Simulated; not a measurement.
Compare A (`CC(=O)CC(C)=O`) with its isomer B (`C=CCOC(C)=O`).

Computed with an electronic-structure code on PBE0-D4/def2-TZVP structures; ΔE is electronic, products minus reactants. CCSD(T)/CBS adds triple-zeta CCSD(T) − MP2 to the extrapolated MP2 energy (def2 sets, frozen cores). DFT in def2-TZVPP. Each species was taken in one conformer, which may not be the lowest.

(1) Which is lower in electronic energy at CCSD(T)/CBS, and by how much? (An estimate is asked.)

(2) Give E(B) − E(A) in kcal/mol with HF/def2-TZVPP, MP2/def2-TZVPP, CCSD(T)/def2-TZVPP, ωB97M-V, CCSD/def2-TZVPP, PBE0-D4, PBE-D4. (Estimate.)

Largest T1 diagnostic: 0.015.

## Answers

(1) The calculation gave: A, by 7.3 kcal/mol.

(2) The calculation gave: HF/def2-TZVPP 6.3, MP2/def2-TZVPP 8.5, CCSD(T)/def2-TZVPP 7.4, ωB97M-V 8.0, CCSD/def2-TZVPP 7.4, PBE0-D4 8.8, PBE-D4 9.5. None reverses the order clearly.

In def2-TZVPP, CCSD(T) changes the Hartree–Fock value by +1.1 kcal/mol (the triples alone add +0.0 kcal/mol) and MP2 changes it by +2.2 kcal/mol. The D4 term adds +0.8 kcal/mol with B3LYP and +0.5 kcal/mol with PBE0; it sums over pairs of atoms, weighted by their polarisabilities, and B3LYP, whose exchange is more repulsive, gets the larger term.

B3LYP here is the variant with VWN-RPA as its local correlation; programs differ in this.

Wall times of runs on species here (15 atoms): PBE0-D4/def2-TZVPP single point (2 runs), 2.1 to 2.9 s each; PBE-D4/def2-TZVPP single point (2 runs), 3.5 to 3.9 s each; CCSD(T)/def2-TZVPP single point (2 runs), 8.5 to 9 s each; PBE0-D4/def2-TZVP relaxation (2 runs), 16 to 68 s each. They ran on one NVIDIA H100 GPU, with 2 threads of AMD EPYC 7R13. The hosts and some GPUs were shared, and the program was a development build.
